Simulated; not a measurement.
The numbers below are computed, except where a source is named.
At, configuration [Hg] 6p5. Level of theory: scalar-relativistic Kohn-Sham, SCAN, spin-polarised, spherical densities, finite nucleus; open shells are filled with parallel spins first (spin-orbit coupling, left out, can overturn this in heavy ions); meta-GGA in the generalised Kohn-Sham scheme; Fermi nuclear charge, rms radius 5.5391 fm (a radial shooting solver on a logarithmic mesh with Libxc functionals).

Unscreened Slater integrals over Kohn-Sham orbitals (eV). They are taken over the spin-up orbitals.

integral,value
"F0(6p,6p)",9.4615
"F2(6p,6p)",5.0668
"F0(6p,6s)",10.592
"G1(6p,6s)",6.4276
"F0(6p,5d)",11.808
"F2(6p,5d)",3.5513
"G1(6p,5d)",1.2214
"G3(6p,5d)",1.0679
"F0(6p,5p)",12.075
"F2(6p,5p)",2.7807
"G0(6p,5p)",0.45295
"G2(6p,5p)",0.61460
"F0(6s,6s)",12.412
"F0(6s,5d)",14.809
"G2(6s,5d)",2.7861
"F0(6s,5p)",15.332
"G1(6s,5p)",1.1670
"F0(5d,5d)",21.838
"F2(5d,5d)",11.478
"F4(5d,5d)",7.7173
"F0(5d,5p)",24.076
"F2(5d,5p)",12.346
"G1(5d,5p)",15.190
"G3(5d,5p)",9.5029
"F0(5p,5p)",27.313
"F2(5p,5p)",14.765

Derived for the open shells (J is the average intra-shell exchange parameter used in DFT+U). 6p: J = F2/5 = 1.013 eV.

Run time: the calculation behind this took 0.64 s on one thread of Arm Neoverse N1. The host was shared with other jobs, which can slow a run.
